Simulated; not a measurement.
Compare A (`B[SiH2]C=N`) with its isomer B (`[SiH3]N1BC1`).

Isolated molecules relaxed with PBE0-D4/def2-TZVP; ΔE leaves out vibrations. CCSD(T)/CBS is the MP2 limit (def2-TZVPP, def2-QZVPP) plus CCSD(T) − MP2 in def2-TZVPP, frozen cores. Functionals use def2-TZVPP. B3LYP here is the variant with VWN-RPA as its local correlation; programs differ in this. One conformer a species, not always the lowest.

Q: Which isomer does CCSD(T)/CBS put lower? Give the gap. (Estimate.)

A: Computed: B, by 40.4 kcal/mol.

Q: Give E(B) − E(A) in kcal/mol with B3LYP-D4, ωB97M-V, LDA (SPW92), MP2/def2-TZVPP, B3LYP, r2SCAN-D4, B2PLYP. (Best estimate.)

A: The calculation gave: B3LYP-D4 -39.9, ωB97M-V -42.8, LDA (SPW92) -47.1, MP2/def2-TZVPP -44.9, B3LYP -39.7, r2SCAN-D4 -42.0, B2PLYP -41.2. None reverses the order clearly.

Q: Does the order hold for the free energy at 298.15 K (harmonic terms from PBE0-D4)? (Best estimate.)

A: Computed: Yes: G(B) − G(A) = -38.4 kcal/mol, for one conformer each.

Largest T1 diagnostic: 0.014.

In def2-TZVPP, CCSD(T) changes the Hartree–Fock value by −1.3 kcal/mol (the triples alone add +0.2 kcal/mol) and MP2 changes it by −6.9 kcal/mol. From PBE to PBE0 (25 % exact exchange), in def2-TZVPP and without D4, E(B) − E(A) moves by −2.6 kcal/mol.

Wall-clock times of runs on species here (10 atoms): PBE0-D4/def2-TZVPP single point (2 runs), 1.9 to 2.6 s each; PBE0-D4/def2-TZVP vibrational analysis (2 runs), 84 s to 2 min each. They ran on 2 threads of Arm Neoverse V2 or Intel Xeon 6975P-C. The hosts were shared, so the times are rough. The program was a development build.
